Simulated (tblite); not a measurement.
Parent: `[CH:1]#[C:2][C@@H:3]1[SiH2:4][C@H:5]1[SiH2:6][Cl:7]` with Si4–C5–Si6–Cl7 -89°, C4H7ClSi2.

Computed geometry: GFN2-xTB, gas phase. One conformer each, not checked by frequencies here.

```json
{"coordinate of the parent": "C1≡C2", "value": "1.200 Å"}
{"coordinate of the parent": "C2–C3", "value": "1.419 Å"}
{"coordinate of the parent": "C3–Si4", "value": "1.899 Å"}
{"coordinate of the parent": "Si4–C5", "value": "1.894 Å"}
{"coordinate of the parent": "C5–Si6", "value": "1.878 Å"}
{"coordinate of the parent": "Si6–Cl7", "value": "2.025 Å"}
{"coordinate of the parent": "C3–C5", "value": "1.552 Å"}
{"coordinate of the parent": "C1–C2–C3", "value": "178.1°"}
{"coordinate of the parent": "C2–C3–Si4", "value": "121.3°"}
{"coordinate of the parent": "C2–C3–C5", "value": "117.0°"}
{"coordinate of the parent": "Si4–C3–C5", "value": "65.7°"}
{"coordinate of the parent": "C3–Si4–C5", "value": "48.3°"}
{"coordinate of the parent": "Si4–C5–Si6", "value": "125.3°"}
{"coordinate of the parent": "C3–C5–Si4", "value": "66.0°"}
{"coordinate of the parent": "C3–C5–Si6", "value": "117.4°"}
{"coordinate of the parent": "C5–Si6–Cl7", "value": "108.2°"}
```

Question: How does the shared frame change in `[CH3:1][C:2](=[O:3])[C:4]#[C:5][C@@H:6]1[SiH2:7][C@H:8]1[SiH2:9][Cl:10]` with Si7–C8–Si9–Cl10 32°, C6H9ClOSi2? Atoms pair as C1 = C4, C2 = C5, C3 = C6, Si4 = Si7, C5 = C8, Si6 = Si9, Cl7 = Cl10 (parent first).

Answer: 
```json
{"parent": "C1≡C2", "relative": "C4≡C5", "value in the relative": "1.211 Å", "change": "+0.011"}
{"parent": "C2–C3", "relative": "C5–C6", "value in the relative": "1.404 Å", "change": "-0.015"}
{"parent": "C3–Si4", "relative": "C6–Si7", "value in the relative": "1.916 Å", "change": "+0.017"}
{"parent": "Si4–C5", "relative": "Si7–C8", "value in the relative": "1.888 Å", "change": "-0.006"}
{"parent": "C5–Si6", "relative": "C8–Si9", "value in the relative": "1.885 Å", "change": "+0.007"}
{"parent": "Si6–Cl7", "relative": "Si9–Cl10", "value in the relative": "2.024 Å", "change": "-0.001"}
{"parent": "C3–C5", "relative": "C6–C8", "value in the relative": "1.553 Å", "change": "+0.001"}
{"parent": "C1–C2–C3", "relative": "C4–C5–C6", "value in the relative": "178.0°", "change": "-0.1"}
{"parent": "C2–C3–Si4", "relative": "C5–C6–Si7", "value in the relative": "120.2°", "change": "-1.1"}
{"parent": "C2–C3–C5", "relative": "C5–C6–C8", "value in the relative": "117.4°", "change": "+0.4"}
{"parent": "Si4–C3–C5", "relative": "Si7–C6–C8", "value in the relative": "65.0°", "change": "-0.7"}
{"parent": "C3–Si4–C5", "relative": "C6–Si7–C8", "value in the relative": "48.2°", "change": "-0.1"}
{"parent": "Si4–C5–Si6", "relative": "Si7–C8–Si9", "value in the relative": "127.2°", "change": "+1.9"}
{"parent": "C3–C5–Si4", "relative": "C6–C8–Si7", "value in the relative": "66.8°", "change": "+0.8"}
{"parent": "C3–C5–Si6", "relative": "C6–C8–Si9", "value in the relative": "117.7°", "change": "+0.3"}
{"parent": "C5–Si6–Cl7", "relative": "C8–Si9–Cl10", "value in the relative": "107.9°", "change": "-0.3"}
```

Of the parent's bonds, C3–Si4 changes most (+0.017 Å). Bonds of the relative outside the shared frame: C1–C2 1.514, C2=O3 1.213, C2–C4 1.423 Å. Point group C1 → C1.

Question: How does the shared frame change in `[H]/[N:1]=[CH:2]\[C:3]#[C:4][C@@H:5]1[SiH2:6][C@@H:7]1[SiH2:8][Cl:9]` with Si6–C7–Si8–Cl9 96°, C5H8ClNSi2? Atoms pair as C1 = C3, C2 = C4, C3 = C5, Si4 = Si6, C5 = C7, Si6 = Si8, Cl7 = Cl9 (parent first).

Answer: 
```json
{"parent": "C1≡C2", "relative": "C3≡C4", "value in the relative": "1.211 Å", "change": "+0.011"}
{"parent": "C2–C3", "relative": "C4–C5", "value in the relative": "1.408 Å", "change": "-0.011"}
{"parent": "C3–Si4", "relative": "C5–Si6", "value in the relative": "1.914 Å", "change": "+0.015"}
{"parent": "Si4–C5", "relative": "Si6–C7", "value in the relative": "1.889 Å", "change": "-0.005"}
{"parent": "C5–Si6", "relative": "C7–Si8", "value in the relative": "1.885 Å", "change": "+0.007"}
{"parent": "Si6–Cl7", "relative": "Si8–Cl9", "value in the relative": "2.023 Å", "change": "-0.002"}
{"parent": "C3–C5", "relative": "C5–C7", "value in the relative": "1.549 Å", "change": "-0.003"}
{"parent": "C1–C2–C3", "relative": "C3–C4–C5", "value in the relative": "178.4°", "change": "+0.3"}
{"parent": "C2–C3–Si4", "relative": "C4–C5–Si6", "value in the relative": "119.3°", "change": "-2.0"}
{"parent": "C2–C3–C5", "relative": "C4–C5–C7", "value in the relative": "118.1°", "change": "+1.1"}
{"parent": "Si4–C3–C5", "relative": "Si6–C5–C7", "value in the relative": "65.1°", "change": "-0.6"}
{"parent": "C3–Si4–C5", "relative": "C5–Si6–C7", "value in the relative": "48.1°", "change": "-0.2"}
{"parent": "Si4–C5–Si6", "relative": "Si6–C7–Si8", "value in the relative": "123.8°", "change": "-1.5"}
{"parent": "C3–C5–Si4", "relative": "C5–C7–Si6", "value in the relative": "66.8°", "change": "+0.8"}
{"parent": "C3–C5–Si6", "relative": "C5–C7–Si8", "value in the relative": "118.1°", "change": "+0.7"}
{"parent": "C5–Si6–Cl7", "relative": "C7–Si8–Cl9", "value in the relative": "106.4°", "change": "-1.8"}
```

Of the parent's bonds, C3–Si4 changes most (+0.015 Å). Bonds of the relative outside the shared frame: N1=C2 1.266, C2–C3 1.409 Å. Point group C1 → C1.

Question: How does the shared frame change in `[CH2:1]=[CH:2][CH2:3][C:4]#[C:5][C@@H:6]1[SiH2:7][C@@H:8]1[SiH2:9][Cl:10]` with C1–C2–C3–C4 -124°, Si7–C8–Si9–Cl10 91°, C7H11ClSi2? Atoms pair as C1 = C4, C2 = C5, C3 = C6, Si4 = Si7, C5 = C8, Si6 = Si9, Cl7 = Cl10 (parent first).

Answer: 
```csv
parent,relative,value in the relative,change
C1≡C2,C4≡C5,1.202 Å,+0.002
C2–C3,C5–C6,1.422 Å,+0.003
C3–Si4,C6–Si7,1.899 Å,0.000
Si4–C5,Si7–C8,1.894 Å,0.000
C5–Si6,C8–Si9,1.880 Å,+0.002
Si6–Cl7,Si9–Cl10,2.029 Å,+0.004
C3–C5,C6–C8,1.551 Å,-0.001
C1–C2–C3,C4–C5–C6,178.7°,+0.6
C2–C3–Si4,C5–C6–Si7,120.4°,-0.9
C2–C3–C5,C5–C6–C8,117.3°,+0.3
Si4–C3–C5,Si7–C6–C8,65.7°,0.0
C3–Si4–C5,C6–Si7–C8,48.3°,0.0
Si4–C5–Si6,Si7–C8–Si9,124.6°,-0.7
C3–C5–Si4,C6–C8–Si7,66.1°,+0.1
C3–C5–Si6,C6–C8–Si9,118.5°,+1.1
C5–Si6–Cl7,C8–Si9–Cl10,106.7°,-1.5
```

Of the parent's bonds, C2–C3 and Si6–Cl7 change most and about equally (+0.003 to +0.004 Å). Bonds of the relative outside the shared frame: C1=C2 1.319, C2–C3 1.501, C3–C4 1.453 Å. Point group C1 → C1.

Question: How does the shared frame change in `[F:1][CH:2]([F:3])[C:4]#[C:5][C@@H:6]1[SiH2:7][C@@H:8]1[SiH2:9][Cl:10]` with Si7–C8–Si9–Cl10 97°, C5H7ClF2Si2? Atoms pair as C1 = C4, C2 = C5, C3 = C6, Si4 = Si7, C5 = C8, Si6 = Si9, Cl7 = Cl10 (parent first).

Answer: 
```json
{"parent": "C1≡C2", "relative": "C4≡C5", "value in the relative": "1.204 Å", "change": "+0.004"}
{"parent": "C2–C3", "relative": "C5–C6", "value in the relative": "1.410 Å", "change": "-0.009"}
{"parent": "C3–Si4", "relative": "C6–Si7", "value in the relative": "1.909 Å", "change": "+0.010"}
{"parent": "Si4–C5", "relative": "Si7–C8", "value in the relative": "1.890 Å", "change": "-0.004"}
{"parent": "C5–Si6", "relative": "C8–Si9", "value in the relative": "1.888 Å", "change": "+0.010"}
{"parent": "Si6–Cl7", "relative": "Si9–Cl10", "value in the relative": "2.024 Å", "change": "-0.001"}
{"parent": "C3–C5", "relative": "C6–C8", "value in the relative": "1.550 Å", "change": "-0.002"}
{"parent": "C1–C2–C3", "relative": "C4–C5–C6", "value in the relative": "179.0°", "change": "+0.9"}
{"parent": "C2–C3–Si4", "relative": "C5–C6–Si7", "value in the relative": "119.6°", "change": "-1.7"}
{"parent": "C2–C3–C5", "relative": "C5–C6–C8", "value in the relative": "117.7°", "change": "+0.7"}
{"parent": "Si4–C3–C5", "relative": "Si7–C6–C8", "value in the relative": "65.3°", "change": "-0.4"}
{"parent": "C3–Si4–C5", "relative": "C6–Si7–C8", "value in the relative": "48.2°", "change": "-0.1"}
{"parent": "Si4–C5–Si6", "relative": "Si7–C8–Si9", "value in the relative": "124.5°", "change": "-0.8"}
{"parent": "C3–C5–Si4", "relative": "C6–C8–Si7", "value in the relative": "66.6°", "change": "+0.6"}
{"parent": "C3–C5–Si6", "relative": "C6–C8–Si9", "value in the relative": "118.7°", "change": "+1.3"}
{"parent": "C5–Si6–Cl7", "relative": "C8–Si9–Cl10", "value in the relative": "105.7°", "change": "-2.5"}
```

Of the parent's bonds, C2–C3, C3–Si4 and C5–Si6 change most and about equally (-0.009 to +0.010 Å). Bonds of the relative outside the shared frame: F1–C2 1.363, C2–F3 1.364, C2–C4 1.446 Å. Point group C1 → C1.

Time and hardware: 5 timed runs behind this (GFN2-xTB geometry optimisation; inputs of 14 to 21 atoms) took 1.4 to 3 s of wall time each (median 2 s), on one thread of Arm Neoverse N1 or Arm Neoverse V1. The hosts were shared with other jobs, which can slow a run.
